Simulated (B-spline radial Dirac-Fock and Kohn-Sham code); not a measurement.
**Relativistic shifts of the levels of Md⁵⁺**

System: the Md⁵⁺ ion, configuration [Rn] 5f10.

Both columns are ΔSCF binding energies of the configuration average from a radial B-spline solver: non-relativistic Hartree-Fock with a point nucleus, and Dirac-Fock with a finite nucleus and the Coulomb interaction alone, averaged over the two j levels with weights 2j+1.

```tsv
shell	Hartree-Fock (eV)	Dirac-Fock (eV)	shift (eV)	shift (%)
1s	122679.4	146627.5	+23948.09	+19.52
2s	21891.0	28627.0	+6735.97	+30.77
2p	21221.1	23566.4	+2345.30	+11.05
3s	5798.7	7559.4	+1760.76	+30.36
3p	5465.3	6146.5	+681.23	+12.46
3d	4848.6	4817.6	-31.00	-0.64
4s	1619.2	2118.3	+499.08	+30.82
4p	1458.9	1645.9	+187.03	+12.82
4d	1160.7	1148.8	-11.88	-1.02
4f	742.9	686.6	-56.34	-7.58
5s	424.8	556.2	+131.37	+30.93
5p	356.9	400.4	+43.54	+12.20
5d	234.9	227.3	-7.55	-3.22
5f	89.79	77.38	-12.41	-13.83
6s	109.2	136.3	+27.13	+24.86
6p	85.61	92.57	+6.95	+8.12
```

Relativity binds 1s, 2s, 2p, 3s, 3p, 4s, 4p, 5s, 5p, 6s, 6p more strongly, among those listed most of all 5s in relative terms, and 3d, 4d, 4f, 5d, 5f more weakly, because the contracted s and p shells screen the nucleus better.

Values without a named source are computed, but for edge energies of neutral atoms, which are taken from tables.
